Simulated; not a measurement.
`C[O][In]([F])[Cl]` + CH₄ → `C[O][In]([CH3])[F]` + HCl  (formal exchange of groups at the In–Cl bond)

Computed with an electronic-structure code on PBE0-D4/def2-TZVP structures; ΔE is electronic, products minus reactants. CCSD(T)/CBS adds triple-zeta CCSD(T) − MP2 to the extrapolated MP2 energy (def2 sets, frozen cores). This one scheme is used for every species. DFT in def2-TZVPP. Elements past krypton have def2 core potentials. For In outer-core shells are correlated without core-valence functions, which leaves a few kJ/mol of doubt a bond. Each species was taken in one conformer, which may not be the lowest.

`C[O][In]([F])[Cl]`:

Z-matrix (Å, degrees):
```
C
O 1 1.414
H 1 1.095 2 113.5
H 1 1.094 2 107.7 3 119.6
H 1 1.096 2 111.2 3 -122.1
In 2 1.955 1 121.3 3 34.3
Cl 6 2.284 2 126.0 1 175.6
F 6 1.940 2 115.3 1 -6.0
```

CH₄:

Cartesian coordinates in Å:
```
C 0.000 0.000 0.000
H 1.011 -0.206 -0.351
H 0.028 0.253 1.059
H -0.623 -0.882 -0.146
H -0.416 0.835 -0.562
```

`C[O][In]([CH3])[F]`:

Z-matrix (Å, degrees):
```
C
O 1 1.408
H 1 1.097 2 109.7
H 1 1.096 2 113.4 3 -120.9
H 1 1.097 2 109.7 3 118.3
In 2 1.966 1 122.6 3 120.8
F 6 1.965 2 106.1 1 0.0
C 6 2.116 2 132.7 1 -179.9
H 8 1.088 6 108.8 2 -174.6
H 8 1.089 6 109.5 2 -54.2
H 8 1.089 6 109.3 2 65.3
```

HCl:

```xyz
2

Cl    0.624    0.137   -0.006
H    -0.624   -0.137    0.006
```

```tsv
species	LC-ωPBE energy (Eh)
`C[O][In]([F])[Cl]`	-865.28367
CH₄	-40.51009
`C[O][In]([CH3])[F]`	-445.05612
HCl	-460.69673
```

(1) Work out ΔE.

Largest T1 diagnostic among the species: 0.016.

Answers

(1) ΔE = (-445.05612) + (-460.69673) − (-865.28367) − (-40.51009) = 0.04091 Eh = +25.7 kcal/mol. CCSD(T)/CBS gives +25.1 kcal/mol.

At CCSD(T), def2-SVP lies +3.2 kcal/mol from the extrapolated value and def2-TZVPP −0.5 kcal/mol. Leaving LDA and LC-ωPBE aside and taking each functional with its dispersion term where it has one, the values, not all of them listed here, spread over 4.0 kcal/mol, from PBE-D4 to B97M-V. LDA lies −3.0 kcal/mol from PBE without D4.

Wall times of runs on species here (2 to 11 atoms): PBE-D4/def2-TZVPP single point (4 runs), 0.25 to 2.5 s each; PBE0-D4/def2-TZVPP single point (4 runs), 0.2 to 3.1 s each; CCSD(T)/def2-SVP single point (4 runs), 0.1 to 11 s each; B97M-V/def2-TZVPP single point (4 runs), 0.7 to 11 s each; PBE0-D4/def2-TZVP vibrational analysis (4 runs), 1.5 s to 2.9 min each; CCSD(T)/def2-TZVPP single point (4 runs), 0.25 s to 5.6 min each. They ran on 2 to 4 threads of Arm Neoverse V1 or Arm Neoverse V2 (where recorded). Some hosts were shared with other jobs. The program was a development build.
